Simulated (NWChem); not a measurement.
```
                  SMILES   formula       geometry optimised at
-  ---------------------  --------  --------------------------
A  [F][Zn]1[NH]C=[NH]->1  CH3FN2Zn  B3LYP/6-31G* (spherical d)
B            [F][Ba][SH]     BaHSF               PBE0/def2-SVP
C    [Cl][Zr]([OH])=[NH]  ZrNH2OCl               PBE0/def2-SVP
D               BrC(=C)I   C2H2BrI               PBE0/def2-SVP
```

Rank by dipole moment, lowest first, as NWChem gives it at OLYP/def2-SVP; def2 core potentials past Kr. Flexible species stand in one conformer each, which need not be the lowest.

D (0.91 D), C (3.61 D), A (4.57 D), B (7.90 D)
